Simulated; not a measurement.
Spin states of SnI2, started from a rough parent molecule geometry. Each multiplicity (1, 3) was relaxed separately from this start (or a copy with other small noise):

```xyz
3

Sn     0.0154    -0.0023     1.1416
I      1.0923    -1.8578    -0.5583
I     -1.1076     1.8601    -0.5834
```

Charge 0. Energies are electronic, without zero-point terms. Runs at multiplicity 5 are not shown (unconverged, doubtful or too high), so this orders the listed states alone. The multiplicity alone is fixed; the spatial state is the one that the search reached.

Problem. What spin state does PBE0/def2-TZVP with def2 ECPs (unrestricted) prefer here?

Solution. Singlet < triplet. The singlet lies lowest; the triplet follows 48.1 kcal/mol above it.

```
state    ΔE (kcal/mol)  <S²>  point group                 bonding  Hessian
-------  -------------  ----  -----------  ----------------------  -------
singlet            0.0  0.00          C2v  same bonds, bent, 101°  minimum
triplet           48.1  2.01          C2v  same bonds, bent, 122°  minimum
```

- singlet: distances Sn1–I2 2.729 Å, Sn1–I3 2.729 Å; angles at Sn1 101°.
- triplet: distances Sn1–I2 2.713 Å, Sn1–I3 2.713 Å; angles at Sn1 122°.

Spin–orbit coupling is left out, which matters for heavy atoms.
